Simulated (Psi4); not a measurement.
ClO, charge +1, triplet, at a GFN2-xTB geometry (a state made from the parent by changing its charge; the spin is typed, not shown lowest); WB97X-V/def2-SV(P) (Psi4 1.11).

Psi4 was given this input:
```
memory 2 GB

molecule mol {
1 3
  Cl   -0.000000   -0.000000   -0.463141
  O     0.000000    0.000000    0.984174
}

set basis def2-sv(p)
set reference uks

energy('wb97x-v')
print_variables()
```

The log (banner, timings and long lists left out):

```
   => Loading Basis Set <=

    Name: DEF2-SV(P)
    Role: ORBITAL
    Keyword: BASIS

         ---------------------------------------------------------
                                   SCF
               by Justin Turney, Rob Parrish, Andy Simmonett
                          and Daniel G. A. Smith
                              UKS Reference
         ---------------------------------------------------------

  ==> Geometry <==

    Molecular point group: c2v
    Full point group: C_inf_v

    Geometry (in Angstrom), charge = 1, multiplicity = 3:

       Center              X                  Y                   Z               Mass
    ------------   -----------------  -----------------  -----------------  -----------------
         CL           0.000000000000     0.000000000000    -0.454238002376    34.968852682000
         O            0.000000000000     0.000000000000     0.993076997624    15.994914619570

  Running in c2v symmetry.

  Rotational constants: A = ************  B =      0.73328  C =      0.73328 [cm^-1]
  Rotational constants: A = ************  B =  21983.11781  C =  21983.11781 [MHz]
  Nuclear repulsion =   49.725250309103409

  Charge       = 1
  Multiplicity = 3
  Electrons    = 24
  Nalpha       = 13
  Nbeta        = 11

  ==> Algorithm <==

  SCF Algorithm Type is DF.
  DIIS enabled.
  MOM disabled.
  Fractional occupation disabled.
  Guess Type is SAD.
  Energy threshold   = 1.00e-06
  Density threshold  = 1.00e-06
  Integral threshold = 1.00e-12

  ==> Primary Basis <==

  Basis Set: DEF2-SV(P)
    Blend: DEF2-SV(P)
    Number of shells: 14
    Number of basis functions: 32
    Number of Cartesian functions: 34
    Spherical Harmonics?: true
    Max angular momentum: 2

  ==> DFT Potential <==

   => LibXC <=

    Version 7.1.2
    S. Lehtola, C. Steigemann, M. J. T. Oliveira, and M. A. L. Marques,  SoftwareX 7, 1–5 (2018) (10.1016/j.softx.2017.11.002)

   => Composite Functional: WB97X-V <=

    wB97X-V Hyb-GGA Exchange-Correlation Functional

    N. Mardirossian and M. Head-Gordon,  Phys. Chem. Chem. Phys. 16, 9904–9924 (2014) (10.1039/C3CP54374A)

    Deriv               =              1
    GGA                 =           TRUE
    Meta                =          FALSE

    Exchange Hybrid     =           TRUE
    MP2 Hybrid          =          FALSE

   => Exchange-Correlation Functionals <=

    1.0000   wB97X-V range-separated functional

   => Exact (HF) Exchange <=

    0.8330            HF,LR [omega = 0.3000]
    0.1670               HF

   => LibXC Density Thresholds  <==

    XC_HYB_GGA_XC_WB97X_V:  1.00E-14

   => VV10 Non-Local Parameters <=

    VV10 B              =     6.0000E+00
    VV10 C              =     1.0000E-02

   => Molecular Quadrature <=

    Radial Scheme          =       TREUTLER
    Pruning Scheme         =           NONE
    Nuclear Scheme         =       TREUTLER

    Blocking Scheme        =         OCTREE
    BS radius alpha        =              1
    Pruning alpha          =              1
    Radial Points          =             75
    Spherical Points       =            302
    Total Points           =          40996
    Total Blocks           =            364
    Max Points             =            255
    Max Functions          =             32
    Weights Tolerance      =       1.00E-15

   => Loading Basis Set <=

    Name: (DEF2-SV(P) AUX)
    Role: JKFIT
    Keyword: DF_BASIS_SCF

  ==> Integral Setup <==

  SCF_SUBTYPE=INCORE selected. In-core MEM_DF algorithm will be used.
  Using in-core AOs.

  ==> MemDFJK: Density-Fitted J/K Matrices <==

    J tasked:                   Yes
    K tasked:                   Yes
    wK tasked:                  Yes
    Omega:                3.000E-01
    Algorithm:                 Core
    Schwarz Cutoff:           1E-12
    Mask sparsity (%):       0.1953
    Fitting Condition:        1E-10

   => Auxiliary Basis Set <=

  Basis Set: (DEF2-SV(P) AUX)
    Blend: DEF2-UNIVERSAL-JKFIT
    Number of shells: 63
    Number of basis functions: 205
    Number of Cartesian functions: 248
    Spherical Harmonics?: true
    Max angular momentum: 4

  Minimum eigenvalue in the overlap matrix is 2.3540054542E-02.
  Reciprocal condition number of the overlap matrix is 7.6435984302E-03.
    Using symmetric orthogonalization.

  ==> Pre-Iterations <==

  SCF Guess: Superposition of Atomic Densities via on-the-fly atomic UHF (no occupation information).

   -------------------------
    Irrep   Nso     Nmo
   -------------------------
     A1        16      16
     A2         2       2
     B1         7       7
     B2         7       7
   -------------------------
    Total      32      32
   -------------------------

  ==> Iterations <==

                           Total Energy        Delta E     RMS |[F,P]|

   @DF-UKS iter SAD:  -534.95964717778907   -5.34960e+02   0.00000e+00
   @DF-UKS iter   1:  -534.49824974093906    4.61397e-01   2.16482e-02 DIIS/ADIIS
   @DF-UKS iter   2:  -534.50862042714152   -1.03707e-02   2.37034e-02 DIIS/ADIIS
   @DF-UKS iter   3:  -534.58091475070069   -7.22943e-02   6.07877e-03 DIIS/ADIIS
   @DF-UKS iter   4:  -534.58653485733919   -5.62011e-03   1.92676e-03 DIIS/ADIIS
   @DF-UKS iter   5:  -534.58727860925990   -7.43752e-04   3.74809e-04 DIIS/ADIIS
   @DF-UKS iter   6:  -534.58736339228290   -8.47830e-05   1.26331e-04 DIIS/ADIIS
   @DF-UKS iter   7:  -534.58737155421079   -8.16193e-06   1.23821e-05 DIIS
   @DF-UKS iter   8:  -534.58737162956436   -7.53536e-08   2.43966e-06 DIIS
   @DF-UKS iter   9:  -534.58737163244405   -2.87969e-09   6.60779e-07 DIIS
  Energy and wave function converged.

  ==> Post-Iterations <==

   Electrons on quadrature grid:
      Nalpha   =   13.0000014672 ; deviation = 1.467e-06
      Nbeta    =   11.0000002488 ; deviation = 2.488e-07
      Ntotal   =   24.0000017160 ; deviation = 1.716e-06

   @Spin Contamination Metric:   8.223963894E-03
   @S^2 Expected:                2.000000000E+00
   @S^2 Observed:                2.008223964E+00
   @S   Expected:                1.000000000E+00
   @S   Observed:                1.000000000E+00

    Orbital Energies [Eh]
    ---------------------

    Alpha Occupied:

       1A1  -102.000914     2A1   -19.734606     3A1   -10.061801
       4A1    -7.822904     1B2    -7.816674     1B1    -7.816674
       5A1    -1.693864     6A1    -1.283310     2B2    -1.003232
       2B1    -1.003232     7A1    -0.990956     3B2    -0.787703
       3B1    -0.787703

    Alpha Virtual:

       8A1    -0.236935     9A1     0.182311     4B2     0.403449
       4B1     0.403449    10A1     0.414299     1A2     0.414299
      11A1     0.530794     5B2     0.578102     5B1     0.578102
      12A1     0.611037     6B2     0.753648     6B1     0.753648
      13A1     0.898115    14A1     0.989219    15A1     2.237459
       2A2     2.237467     7B1     2.405962     7B2     2.405962
      16A1     2.961831

    Beta Occupied:

       1A1  -101.994835     2A1   -19.705188     3A1   -10.056473
       4A1    -7.819761     1B2    -7.804763     1B1    -7.804763
       5A1    -1.640668     6A1    -1.205528     7A1    -0.948916
       2B2    -0.905116     2B1    -0.905116

    Beta Virtual:

       3B2    -0.419661     3B1    -0.419661     8A1    -0.206688
       9A1     0.194073     4B1     0.447853     4B2     0.447853
      10A1     0.466686     1A2     0.466686    11A1     0.546167
       5B2     0.613637     5B1     0.613637    12A1     0.640594
       6B2     0.801423     6B1     0.801423    13A1     0.925542
      14A1     1.010868    15A1     2.331630     2A2     2.331633
       7B1     2.460924     7B2     2.460924    16A1     3.005472

    Final Occupation by Irrep:
             A1    A2    B1    B2
    DOCC [     7,    0,    2,    2 ]
    SOCC [     0,    0,    1,    1 ]
    NA   [     7,    0,    3,    3 ]
    NB   [     7,    0,    2,    2 ]

  @DF-UKS Final Energy:  -534.58737163244405

   => Energetics <=

    Nuclear Repulsion Energy =             49.7252503091034086
    One-Electron Energy =                -826.4495902527277167
    Two-Electron Energy =                 269.3181783768313835
    DFT Exchange-Correlation Energy =     -27.2830855149878069
    Empirical Dispersion Energy =           0.0000000000000000
    VV10 Nonlocal Energy =                  0.1018754493366001
    Total Energy =                       -534.5873716324440466

  UHF NO Occupations:
  HONO-2 :    2 B2 1.9984918
  HONO-1 :    3 B2 1.0000000
  HONO-0 :    3 B1 1.0000000
  LUNO+0 :    4 B2 0.0015082
  LUNO+1 :    4 B1 0.0015082
  LUNO+2 :    8 A1 0.0006957
  LUNO+3 :    9 A1 0.0002907

Computation Completed

Properties will be evaluated at   0.000000,   0.000000,   0.000000 [a0]

Properties computed using the SCF density matrix

 Multipole Moments:

 ------------------------------------------------------------------------------------
     Multipole            Electronic (a.u.)      Nuclear  (a.u.)        Total (a.u.)
 ------------------------------------------------------------------------------------

 L = 1.  Multiply by 2.5417464519 to convert [e a0] to [Debye]
 Dipole X            :          0.0000000            0.0000000            0.0000000
 Dipole Y            :          0.0000000            0.0000000            0.0000000
 Dipole Z            :         -0.9391244            0.4205962           -0.5185282
 Magnitude           :                                                    0.5185282

 ------------------------------------------------------------------------------------

  Variable Map:
  ----------------------------------------------------------------------------
  "CURRENT ENERGY"              =>    -534.587371632444
  "CURRENT REFERENCE ENERGY"    =>    -534.587371632444
  "DD SOLVATION ENERGY"         =>       0.000000000000
  "DFT FUNCTIONAL TOTAL ENERGY" =>    -534.587371632444
  "DFT TOTAL ENERGY"            =>    -534.587371632444
  "DFT VV10 ENERGY"             =>       0.101875449337
  "DFT XC ENERGY"               =>     -27.283085514988
  "GRID ELECTRONS ALPHA"        =>      13.000001467214
  "GRID ELECTRONS BETA"         =>      11.000000248775
  "GRID ELECTRONS TOTAL"        =>      24.000001715989
  "NUCLEAR REPULSION ENERGY"    =>      49.725250309103
  "ONE-ELECTRON ENERGY"         =>    -826.449590252728
  "PCM POLARIZATION ENERGY"     =>       0.000000000000
  "PE ENERGY"                   =>       0.000000000000
  "SCF ITERATION ENERGY"        =>    -534.587371632444
  "SCF ITERATIONS"              =>       9.000000000000
  "SCF TOTAL ENERGY"            =>    -534.587371632444
  "TWO-ELECTRON ENERGY"         =>     269.318178376831
  "XC GRID RADIAL POINTS"       =>      75.000000000000
  "XC GRID SPHERICAL POINTS"    =>     302.000000000000
  "XC GRID TOTAL POINTS"        =>   40996.000000000000

  Array Variable Map:
  ----------------------------------------------------------------------------
  "CURRENT DIPOLE"              =>       0.000000000000 ... -0.518528160104 1 by 3
  "SCF DIPOLE"                  =>       0.000000000000 ... -0.518528160104 1 by 3
  "SCF TOTAL ENERGIES"          =>    -534.959647177789 ... -534.587371632444 1 by 10
```
